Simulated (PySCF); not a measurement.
Match the calculated data to a structure.

All candidates are C4H12GeO.

* Triplet: lowest triplet excitation (Tamm–Dancoff): 6.24 eV [TDA B3LYP/def2-SVPD]
* Rotational structure: rotational constants A, B, C: 5.097, 1.179, 1.028 GHz [PBE0-D3(BJ)/def2-SVP]
* UV, strongest line: among the 15 lowest singlet transitions: S4 at 7.35 eV (169 nm, f = 0.076) [TDDFT B3LYP/def2-SVPD]
* 1H NMR: chemical shifts (computed TMS as zero) by class: 5.11 (2 H), 3.68 (1 H), 1.16 (6 H), 0.53 (3 H) ppm [GIAO B3LYP/pcSseg-1 (pcSseg-2 on Ge)]
* XPS: C1s 290.3 (×2), C1s 290.4, C1s 291.8, O1s 537.0 eV [ΔSCF SCAN, pcX-2 on the ionised atom, pcseg-1 elsewhere, spin-free X2C]
* 13C NMR: chemical shifts (computed TMS as zero) by class: 73.2 (1 C), 27.6 (2 C), -2.2 (1 C) ppm [GIAO B3LYP/pcSseg-1 (pcSseg-2 on Ge)]

Electronic properties: PySCF, gas phase, density fitting. Levels stand in brackets. One conformer (not necessarily the lowest) at the PBE0-D3(BJ)/def2-SVP geometry, without solvent, vibrations or thermal averaging. Relativistic effects, spin–orbit coupling among them, are left out (core-ionisation runs apart) although an element past zinc is present. NMR values are class means; diastereotopic atoms form classes of their own.

Question: Which candidate is it?
A. `C[O][Ge]([CH3])([CH3])[CH3]` (Ge(OMe)Me3)
B. `[H][Ge]([H])([H])[O]C(C)(C)C` (Ge(OtBu)H3)
C. `[H][Ge]([H])([CH3])[O]C(C)C` (GeH2Me(OiPr))

Answer: C. It is `[H][Ge]([H])([CH3])[O]C(C)C`. 4 carbons fall into 3 classes; from least to most shielded: carbon bonded to 2 C, O and H (73.2 ppm), carbon bonded to C and 3 H (27.6 ppm, 2 C), carbon bonded to Ge and 3 H (-2.2 ppm). Hydrogen classes from least to most shielded: 2 H on a germanium bonded to C, O and 2 H (5.11 ppm), 1 H on a carbon bonded to 2 C, O and H (3.68 ppm), 6 H on 2 like atoms (carbon bonded to C and 3 H) (1.16 ppm, a mean of values up to 0.5 ppm apart in this geometry), 3 H on a carbon bonded to Ge and 3 H (0.53 ppm, a mean of values up to 0.6 ppm apart in this geometry). The core levels belong to: C1s 290.3 eV, carbon bonded to C and 3 H; C1s 290.4 eV, carbon bonded to Ge and 3 H; C1s 291.8 eV, carbon bonded to 2 C, O and H; O1s 537.0 eV, oxygen bonded to C and Ge. One atom of each topological class was ionised and stands for its class. No core level of Ge was computed. The optimised geometry has point group C1 and is an asymmetric top. NMR values of atoms bound to Ge lack the spin–orbit term that these neighbours bring.

The others, at the same levels:
- `C[O][Ge]([CH3])([CH3])[CH3]` fails: it has 2 carbon classes against 3; its computed 13C shifts are 53.8 (1 C), -1.6 (3 C) ppm, core binding energies are C1s 290.0 (×3), C1s 291.8, O1s 536.9 eV and 1H shifts are 3.58 (3 H), 0.27 (9 H) ppm.
- `[H][Ge]([H])([H])[O]C(C)(C)C` fails: it has 2 carbon classes against 3; its computed 13C shifts are 73.3 (1 C), 32.4 (3 C) ppm, core binding energies are C1s 290.5 (×3), C1s 291.9, O1s 537.0 eV and 1H shifts are 5.03 (3 H), 1.25 (9 H) ppm.

Run times: 8 timed runs behind this (inputs of 18 atoms) needed 38 s to 4.3 min of wall time each (median 53 s), on one thread of various AMD EPYC, Arm Neoverse and Intel Xeon processors. Of these: B3LYP/pcSseg-1 Ge:pcSseg-2 NMR shielding (3 runs), 38 to 59 s each; TDDFT B3LYP/def2-SVPD, 2.1 min; PBE0-D3(BJ)/def2-SVP geometry optimisation, 4.3 min. This isn't a like-for-like benchmark. The hosts were shared with other jobs, which can slow a run.
